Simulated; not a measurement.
Fl I, configuration [Rn] 5f14 6d10 7s2 7p2 (a chosen configuration; the ground configuration is not known).

Calculated with a radial shooting solver on a logarithmic mesh with Libxc functionals: scalar-relativistic Kohn-Sham, LDA (Slater exchange, VWN5 correlation), spin-polarised, spherical densities, finite nucleus; open shells are filled with parallel spins first (spin-orbit coupling, left out, can overturn this in heavy ions); Fermi nuclear charge, rms radius 6.1 fm (estimated from 0.836 A^(1/3) + 0.57 fm).

Energy parts (eV):
| part | energy |
|---|---|
| total | -1339005.50 |
| kinetic | 1800338.20 |
| electron-nucleus | -3594312.28 |
| Hartree | 473568.55 |
| exchange-correlation | -18599.98 |

Orbitals (lengths in bohr, moments of r in powers of bohr):
| orbital | occ. | eigenvalue (eV) | <r^4> |
|---|---|---|---|
| 1s up | 1 | -201681.3 | 5.547e-08 |
| 1s down | 1 | -201681.3 | 5.547e-08 |
| 2s up | 1 | -41431.59 | 6.660e-06 |
| 2s down | 1 | -41431.58 | 6.660e-06 |
| 2p up | 3 | -30726.83 | 8.423e-06 |
| 2p down | 3 | -30726.82 | 8.423e-06 |
| 3s up | 1 | -11154.79 | 0.0002385 |
| 3s down | 1 | -11154.79 | 0.0002385 |
| 3p up | 3 | -8306.975 | 0.0003655 |
| 3p down | 3 | -8306.969 | 0.0003655 |
| 3d up | 5 | -6640.390 | 0.0002973 |
| 3d down | 5 | -6640.385 | 0.0002973 |
| 4s up | 1 | -3215.629 | 0.004439 |
| 4s down | 1 | -3215.621 | 0.004439 |
| 4p up | 3 | -2294.923 | 0.007407 |
| 4p down | 3 | -2294.914 | 0.007407 |
| 4d up | 5 | -1661.844 | 0.009027 |
| 4d down | 5 | -1661.835 | 0.009027 |
| 4f up | 7 | -1082.616 | 0.008100 |
| 4f down | 7 | -1082.608 | 0.008100 |
| 5s up | 1 | -850.9683 | 0.06303 |
| 5s down | 1 | -850.9541 | 0.06303 |
| 5p up | 3 | -542.0943 | 0.1178 |
| 5p down | 3 | -542.0794 | 0.1178 |
| 5d up | 5 | -309.7578 | 0.1997 |
| 5d down | 5 | -309.7388 | 0.1997 |
| 5f up | 7 | -98.4731 | 0.4505 |
| 5f down | 7 | -98.4481 | 0.4503 |
| 6s up | 1 | -162.7982 | 1.045 |
| 6s down | 1 | -162.7618 | 1.045 |
| 6p up | 3 | -77.7361 | 2.685 |
| 6p down | 3 | -77.6941 | 2.675 |
| 6d up | 5 | -17.3401 | 12.93 |
| 6d down | 5 | -17.1274 | 12.32 |
| 7s up | 1 | -15.9071 | 43.64 |
| 7s down | 1 | -15.3006 | 41.66 |
| 7p up | 2 | -3.7887 | 352.4 |
| 7p down | 0 | -2.8559 | 434.5 |

The highest occupied level is 7p up at -3.789 eV. The density falls to 0.001 e/bohr^3 at r = 4.83 bohr. The spin density at the nucleus is -91.59 e/bohr^3 (1s -2.10, 2s 0.90, 3s 0.38, 4s -0.05, 5s 0.11, 6s 0.50, 7s -91.33). The electron density at the nucleus is 4.863e+07 e/bohr^3 (large components only). Summed over all electrons, <r^2> = 92.50 bohr^2, which gives a Langevin (diamagnetic) susceptibility term of -73.3 x 10^-6 cm^3/mol. Spin moment in Bohr magnetons: 2.

The run behind this took 0.4 s of wall time on one thread (processor not recorded).
